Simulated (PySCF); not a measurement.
PySCF input for trans-dichloroethylene cation (C₂H₂Cl₂), SMILES Cl/C=C/Cl (connectivity only; charge and spin as stated), charge +1, multiplicity 2, C-PCM-M06-2X/def2-SVP. Coordinates come from a PBE0-D3(BJ)/def2-SVP optimisation. The multiplicity is an assumed one; other spin states were not compared.

```python
import numpy as np
from pyscf import gto, scf, dft
from pyscf.solvent import pcm

mol = gto.M(
    atom='''
    Cl   -0.05595070    2.09121190    0.00000000
    C     0.45898782    0.52687886    0.00000000
    C    -0.45898782   -0.52687886    0.00000000
    Cl    0.05595070   -2.09121190    0.00000000
    H     1.54268029    0.34880529    0.00000000
    H    -1.54268029   -0.34880529    0.00000000
    ''',
    basis='def2-SVP',
    charge=1,
    spin=1,
    max_memory=1600,
    verbose=3,
)
mf = dft.UKS(mol, xc='m06-2x').density_fit(auxbasis='def2-universal-jkfit')
mf.grids.level = 4
mf.conv_tol = 1e-9
mf.max_cycle = 100
mf.kernel()
fine, coarse = mf.grids, dft.Grids(mol).set(level=1).build(with_non0tab=True)
for _ in range(3):  # follow internal instabilities
    mf.grids = coarse
    mo, _, stable, _ = mf.stability(return_status=True, nroots=4)
    mf.grids = fine
    if stable:
        break
    mf.kernel(mf.make_rdm1(mo, mf.mo_occ))
res = {}
for name, eps in {'water': 78.355, 'benzene': 2.2706, 'dichloromethane': 8.93}.items():
    s = mf.PCM()
    s.with_solvent.method, s.with_solvent.eps, s.with_solvent.lebedev_order = 'C-PCM', eps, 29
    s.kernel(mf.make_rdm1())
    res[name] = (s.e_tot, eps, s.dip_moment(), s.mo_energy, s.converged)
    print(f'{name}: electrostatic solvation free energy {(s.e_tot - mf.e_tot) * 627.509474:.3f} kcal/mol')
```

Output:

```

WARN: HOMO -0.24180757030661 >= LUMO -0.241807570306609

converged SCF energy = -997.023329213012  <S^2> = 0.75516422  2S+1 = 2.0051576
<class 'pyscf.df.df_jk.DFUKS'> wavefunction is stable in the internal stability analysis

WARN: PCM is an experimental feature. It is still in testing.
Features and APIs may be changed in the future.

converged SCF energy = -997.118816922511  <S^2> = 0.75406992  2S+1 = 2.0040658

WARN: System has nonzero charge 1; the dipole moment is origin-dependent.
Location of origin: [0. 0. 0.]

Dipole moment(X, Y, Z, Debye):  0.00000,  0.00000, -0.00000
water: electrostatic solvation free energy -59.919 kcal/mol

WARN: PCM is an experimental feature. It is still in testing.
Features and APIs may be changed in the future.

converged SCF energy = -997.077136426976  <S^2> = 0.75455665  2S+1 = 2.0045515

WARN: System has nonzero charge 1; the dipole moment is origin-dependent.
Location of origin: [0. 0. 0.]

Dipole moment(X, Y, Z, Debye):  0.00000, -0.00000,  0.00000
benzene: electrostatic solvation free energy -33.765 kcal/mol

WARN: PCM is an experimental feature. It is still in testing.
Features and APIs may be changed in the future.

converged SCF energy = -997.109095546851  <S^2> = 0.75418373  2S+1 = 2.0041794

WARN: System has nonzero charge 1; the dipole moment is origin-dependent.
Location of origin: [0. 0. 0.]

Dipole moment(X, Y, Z, Debye):  0.00000, -0.00000,  0.00000
dichloromethane: electrostatic solvation free energy -53.819 kcal/mol
```

The calculation finished and met its thresholds.
